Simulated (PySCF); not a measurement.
# Finite-field polarisability of Si⁻ (silicon, charge -1)

[Ne] 3s2 3p3, high-spin 4S determinant. Computed with PySCF 2.14 in aug-cc-pwCVTZ, with the non-relativistic Hamiltonian (point nucleus). Frozen: [Ne]. Energy changes in a uniform field (μhartree):

```
axis  F (au)        HF       MP2      CCSD   CCSD(T)
   x  0.0014  -104.256  -102.889  -104.535  -105.575
   x  0.0028  -417.811  -412.086  -418.778  -422.918
```

(1) Derive α along x at CCSD(T) from the two fields.

(2) And the mean polarisability at each level?

The polarisability of an anion needs two sets of diffuse s and p functions; this basis lacks them, so these values show the method and not the converged property.

Answers

(1) With ΔE = −αF²/2 − γF⁴/24, α = −(16 ΔE(F) − ΔE(2F))/(6F²) = 107.7 bohr³.

(2) HF 106.3, MP2 104.9, CCSD 106.6, CCSD(T) 107.7 bohr³.
